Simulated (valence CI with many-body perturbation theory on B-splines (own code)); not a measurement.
**Fl41+: magnetic and hyperfine properties of the levels**

Computed by configuration interaction combined with many-body perturbation theory (CI+MBPT): five valence electrons over a frozen Dirac-Fock core [Xe] 4f14, a basis of 7 s, 7 p, 8 d, 6 f, 4 g, 1 h functions for each j, with the one-electron correlation potential Σ1, the two-electron term Σ2, the three-electron term Σ3, Breit, model QED; selected CI, second order for the rest, scaled by the run's own slope (own B-spline code, finite nucleus).

No measured spectrum was set against this ion. As an estimate, large intervals hold to a few tenths of a per cent, small ones and those within an open d or f shell to about a per cent. Excitations out of the core, of the other parity, are not computed and may begin above about 137 eV (a cautious bound); beyond it only levels of the ground parity were kept, without lifetimes. The start configuration was taken from a lighter ion of the sequence.

A/g_I is the dipole constant over the nuclear g factor μ/I (μ in nuclear magnetons, uniformly magnetised nucleus), B/Q the quadrupole constant per barn. Both hold the static response of the core; the bare values leave it out. Large factors of s and p1/2 electrons are usually good to 5 to 10 %; those of open d and f shells near neutrality can be off by tens of per cent, and small factors of p3/2, d and f electrons come from cancelling terms and can be off by a factor of two or in sign, in half-filled shells by more. B is blank for J = 1/2, where it vanishes, and for nearly pure S terms. Energies count from the lowest level.

Levels are named by their leading jj configuration (3d3/2^4 stands for four electrons in 3d with j = 3/2), which in mixed levels can hold well under half, so a name can repeat and another be missing. Letters in brackets count levels of one name in rising energy.

| Level | E (cm⁻¹) | g | A/g_I (MHz) | A/g_I bare | B/Q (MHz/b) | B/Q bare |
| --- | --- | --- | --- | --- | --- | --- |
| (5d3/2^4 5d5/2) J=5/2 | 0 | 1.236 | 9480 | 14200 | 32800 | 29000 |
| (5d3/2^3 5d5/2^2) J=5/2 [a] | 318630 | 1.327 | 2170 | 7180 | 9320 | 7800 |
| (5d3/2^3 5d5/2^2) J=7/2 [a] | 349180 | 1.176 | 12200 | 15800 | 41600 | 38100 |
| (5d3/2^3 5d5/2^2) J=3/2 [a] | 353630 | 1.121 | 18100 | 22100 | 30600 | 27900 |
| (5d3/2^3 5d5/2^2) J=11/2 | 357110 | 1.096 | 18700 | 21900 | -9060 | -9780 |
| (5d3/2^3 5d5/2^2) J=9/2 | 369290 | 1.133 | 15800 | 19200 | 38400 | 34800 |
| (5d3/2^3 5d5/2^2) J=5/2 [b] | 378860 | 1.123 | 16700 | 20100 | -3620 | -3040 |
| (5d3/2^3 5d5/2^2) J=7/2 [b] | 389550 | 1.058 | 21600 | 24600 | -46700 | -42800 |
| (5d3/2^3 5d5/2^2) J=1/2 | 390480 | 1.709 | -22300 | -13300 |  |  |
| (5d3/2^3 5d5/2^2) J=3/2 [b] | 438810 | 0.812 | 38600 | 39400 | -43900 | -40300 |
| (5d3/2^2 5d5/2^3) J=5/2 [a] | 664250 | 1.350 | -932 | 3610 | 1100 | 1020 |
| (5d3/2^2 5d5/2^3) J=7/2 [a] | 689320 | 1.214 | 9650 | 13500 | -356 | -323 |
| (5d3/2^2 5d5/2^3) J=11/2 | 694420 | 1.099 | 18100 | 21100 | 145 | 158 |
| (5d3/2^2 5d5/2^3) J=9/2 [a] | 697670 | 1.147 | 14600 | 18000 | -2000 | -1840 |
| (5d3/2^2 5d5/2^3) J=1/2 [a] | 706890 | 0.416 | 69100 | 67800 |  |  |
| (5d3/2^2 5d5/2^3) J=13/2 | 711490 | 1.073 | 20100 | 23000 | -59.7 | -19.5 |
| (5d3/2^2 5d5/2^3) J=3/2 [a] | 713520 | 1.161 | 13800 | 17400 | -181 | -275 |
| (5d3/2^2 5d5/2^3) J=5/2 [b] | 715270 | 1.020 | 23800 | 26400 | -2350 | -2040 |
| (5d3/2^2 5d5/2^3) J=9/2 [b] | 732850 | 1.108 | 17500 | 20600 | 577 | 547 |
| (5d3/2^2 5d5/2^3) J=7/2 [b] | 737590 | 0.988 | 26300 | 28700 | -880 | -748 |
| (5d3/2^2 5d5/2^3) J=5/2 [c] | 740520 | 1.057 | 21200 | 24000 | 1650 | 1390 |
| (5d3/2^2 5d5/2^3) J=3/2 [b] | 740750 | 0.871 | 34700 | 36200 | 2290 | 2200 |
| (5d3/2^2 5d5/2^3) J=1/2 [b] | 757320 | 1.740 | -28400 | -20600 |  |  |
| (5d3/2^2 5d5/2^3) J=7/2 [c] | 760790 | 1.032 | 23200 | 25800 | 315 | 242 |
| (5d3/2^2 5d5/2^3) J=9/2 [c] | 783110 | 1.105 | 17700 | 20800 | 5350 | 5080 |
| (5d3/2^2 5d5/2^3) J=3/2 [c] | 817430 | 1.183 | 12000 | 15700 | -4540 | -4220 |
| (5d3/2^2 5d5/2^3) J=5/2 [d] | 831410 | 1.181 | 12100 | 15800 | 4170 | 3980 |
| (5d3/2 5d5/2^4) J=5/2 [a] | 1042200 | 1.269 | 4450 | 8190 | -10900 | -9380 |
| (5d3/2 5d5/2^4) J=7/2 [a] | 1068500 | 1.185 | 11800 | 15500 | -43800 | -40100 |
| (5d3/2 5d5/2^4) J=3/2 [a] | 1073900 | 1.037 | 21200 | 23100 | -31400 | -28700 |
| (5d3/2 5d5/2^4) J=11/2 | 1076600 | 1.080 | 19300 | 22200 | 8790 | 9570 |
| (5d3/2 5d5/2^4) J=9/2 | 1090800 | 1.122 | 16300 | 19400 | -42000 | -38300 |
| (5d3/2 5d5/2^4) J=5/2 [b] | 1102000 | 1.113 | 16900 | 19900 | 6040 | 5390 |
| (5d3/2 5d5/2^4) J=7/2 [b] | 1110200 | 1.030 | 22800 | 25200 | 49900 | 45800 |
| (5d3/2 5d5/2^4) J=1/2 | 1122400 | 1.454 | -13600 | -10600 |  |  |
| (5d3/2 5d5/2^4) J=3/2 [b] | 1168200 | 0.849 | 37500 | 39100 | 47300 | 43600 |
| (5d5/2^5) J=5/2 | 1441900 | 1.171 | 11800 | 14900 | -38700 | -34700 |

Run time: the run behind this took 8.8 min of wall time on one thread of Intel Xeon at 2.3 GHz. The host was shared with other jobs, which can slow a run.
